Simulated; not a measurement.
Results of a calculation; reference values are marked as such.
Task: Ionisation of the dubnium ion Db11+, [Rn] 5f8, to Db12+, [Rn] 5f7, under several functionals. Scalar-relativistic Kohn-Sham, spin-unpolarised, spherical densities, finite nucleus; a radial shooting solver on a logarithmic mesh with Libxc functionals. Known Delta-SCF values: LDA (Slater exchange, Perdew-Wang correlation) 227.27 eV; r2SCAN 227.37 eV. What does exchange-only r2SCAN give, and what is its highest occupied eigenvalue?

Result: 225.59 eV by Delta-SCF; the 6p eigenvalue is -201.85 eV. NIST: 221 eV (theoretical).

Beside tabulated values, note that spin-unpolarised runs miss the spin-polarisation part of the exchange energy of open shells, and scalar-relativistic runs lack spin-orbit coupling.

Run times: 14 timed runs behind this took 0.1 to 0.13 s of wall time each (median 0.12 s), on one thread (processor not recorded).
